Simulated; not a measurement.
Results of a calculation; reference values are marked as such.
All-electron atom: No10+ in [Hg] 5f7 6p5 (not the ground configuration).

Code: a radial shooting solver on a logarithmic mesh with Libxc functionals. Model: scalar-relativistic Kohn-Sham, BLYP, spin-polarised, spherical densities, finite nucleus; open shells are filled with parallel spins first (spin-orbit coupling, left out, can overturn this in heavy ions); Fermi nuclear charge, rms radius 5.9 fm (estimated from 0.836 A^(1/3) + 0.57 fm).

Energy parts (eV):
part                       energy
total                  -993625.43
kinetic                1228166.93
electron-nucleus      -2553732.49
Hartree                 347332.29
exchange-correlation    -15392.16

Orbitals (lengths in bohr, moments of r in powers of bohr):
orbital,occ.,eigenvalue (eV),<r>
1s up,1,-150134.3,0.01161
1s down,1,-150134.3,0.01161
2s up,1,-29402.19,0.04870
2s down,1,-29402.09,0.04870
2p up,3,-23445.80,0.04691
2p down,3,-23445.68,0.04691
3s up,1,-7797.656,0.1261
3s down,1,-7796.131,0.1261
3p up,3,-6181.852,0.1329
3p down,3,-6180.214,0.1329
3d up,5,-4997.982,0.1216
3d down,5,-4996.666,0.1216
4s up,1,-2234.185,0.2702
4s down,1,-2233.179,0.2702
4p up,3,-1708.381,0.2958
4p down,3,-1707.531,0.2958
4d up,5,-1257.254,0.3055
4d down,5,-1256.293,0.3054
4f up,7,-807.5845,0.2941
4f down,7,-806.0984,0.2940
5s up,1,-658.3978,0.5435
5s down,1,-653.9160,0.5421
5p up,3,-487.2770,0.6154
5p down,3,-481.7954,0.6139
5d up,5,-328.5508,0.6977
5d down,5,-322.5055,0.6966
5f up,7,-178.4266,0.8545
5f down,0,-172.3476,0.8589
6s up,1,-225.3149,1.090
6s down,1,-220.1998,1.098
6p up,3,-174.5389,1.273
6p down,2,-170.4911,1.287

The highest occupied level is 6p down at -170.49 eV. The configuration is held as typed, so some empty levels lie below it. The spin density at the nucleus is -73.0 e/bohr^3 (1s -5.3, 2s -7.1, 3s -58.8, 4s 56.8, 5s -176.3, 6s 117.6). The density falls to 0.001 e/bohr^3 at r = 2.59 bohr.

Run time: the run behind this needed 0.42 s on one thread (processor not recorded).
